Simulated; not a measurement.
Exchange energies: the exact (Fock) value of the Kohn-Sham orbitals and density-functional approximations, as 100 (|E| - |E exact|)/|E exact|, negative where the magnitude is too small. Species: Ra+ [Rn] 7s1; Yb [Xe] 4f14 6s2; Ra [Rn] 7s2. All-electron calculation, non-relativistic Kohn-Sham, PBE, spin-polarised, spherical densities, point nucleus. Program: a radial shooting solver on a logarithmic mesh with Libxc functionals. Every spin shell is full or empty, so the densities are truly spherical. Functionals are evaluated on that one density, not self-consistently.

functional,Ra+,Yb,Ra
exact (hartree),-401.218,-275.800,-401.304
LDA,-3.69,-3.79,-3.69
B88,+0.02,+0.35,+0.02
PBE,-0.38,-0.07,-0.38
revPBE,-0.30,+0.02,-0.30
RPBE,-0.27,+0.06,-0.27
PW91,0.00,+0.33,0.00
WC,-0.64,-0.39,-0.64
B86b,-0.05,+0.29,-0.05
G96,+0.43,+0.73,+0.43
SCAN,0.00,+0.29,0.00
r2SCAN,-0.24,+0.05,-0.24
TASK,-1.79,-1.79,-1.80
MVS,+0.03,+0.25,+0.02

Time and hardware: 3 timed runs behind this needed 0.23 to 0.24 s of wall time each, on one thread (processor not recorded).
